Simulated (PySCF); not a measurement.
All values below come from PBE-D3(BJ)/def2-TZVP // B3LYP-D3(BJ)/def2-SVP (PySCF). All species are isolated molecules in the gas phase. One relaxed conformer stands for a flexible species; it need not be the lowest. Excitations are Tamm–Dancoff values on a coarser integration grid. The basis has no diffuse functions, so Rydberg states are missing or too high.

Reference species (SMILES): `C=C(c1ccc(cc1)[SiH3])C=C` (C–C–C–C torsion -170°, C–C–C–C torsion -127°) (neutral, multiplicity 1).

```json
{
  "HOMO": "-5.75 eV",
  "T1 excitation (TDA)": "3.02 eV"
}
```

Changed species: `C=CC(=C)c1ccccc1[SiH3]` (C–C–C–C torsion -176°, C–C–C–C torsion -110°).

Task: What does the change do to the HOMO and T1 excitation (TDA)?

Result: the HOMO decreases by 0.09 eV, to -5.84 eV; the T1 excitation (TDA) increases by 0.09 eV, to 3.11 eV.
